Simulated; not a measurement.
`[SiH3][SiH2][O][GeH3]`. Total charge 0; spin multiplicity 1.

```xyz
12

Si    1.428    1.377    0.484
Si   -0.756    1.052   -0.319
O    -1.345   -0.424    0.075
Ge   -0.774   -2.094   -0.131
H     2.363    0.383   -0.116
H     1.901    2.741    0.118
H     1.490    1.233    1.964
H    -0.741    1.238   -1.800
H    -1.667    2.074    0.263
H    -1.864   -2.976    0.486
H     0.565   -2.237    0.611
H    -0.600   -2.366   -1.634
```

(1) What are the harmonic wavenumbers in cm⁻¹ at PBE0-D4/def2-TZVP (finite differences of forces, unscaled)? (Best estimate.)

(2) Is this a minimum?

(3) Give the ideal-gas thermochemistry at 298.15 K and 1 bar (rigid rotor, harmonic oscillator; point group C1, symmetry number 1).

(4) And at 400, 500, 600, 800 and 1000 K?

(5) Rotational constants (cm⁻¹)?

Results:

(1) The program gave: 17, 37, 85, 112, 175, 344, 402, 508, 525, 608, 640, 648, 751, 811, 864, 871, 874, 899, 934, 937, 951, 1034, 2156, 2159, 2180, 2190, 2205, 2209, 2218, 2220.

(2) Yes, all 30 modes are real.

(3) Zero-point energy 182.8 kJ/mol; H(298) − E = 208.4 kJ/mol; entropy 407.6 J/(mol·K), of which translation 171.6, rotation 119.4, vibration 116.7; G(298) − E = 86.8 kJ/mol. Modes under 100 cm⁻¹ are hindered rotations or soft bends, so the harmonic entropy is rough.

(4) 
| T (K) | H − E (kJ/mol) | S (J/mol/K) | G − E (kJ/mol) |
| --- | --- | --- | --- |
| 400 | 223.1 | 449.9 | 43.1 |
| 500 | 239.8 | 487.1 | -3.8 |
| 600 | 258.3 | 520.8 | -54.2 |
| 800 | 299.4 | 579.8 | -164.4 |
| 1000 | 344.6 | 630.1 | -285.5 |

(5) 0.1675, 0.03646, 0.03126.

Wall times of runs on this molecule (12 atoms): PBE0-D4/def2-TZVP relaxation, 26 s; PBE0-D4/def2-TZVP vibrational analysis, 1.8 min. They ran on 4 threads of Intel Xeon 6975P-C. The hosts were shared with other jobs. The program was a development build.
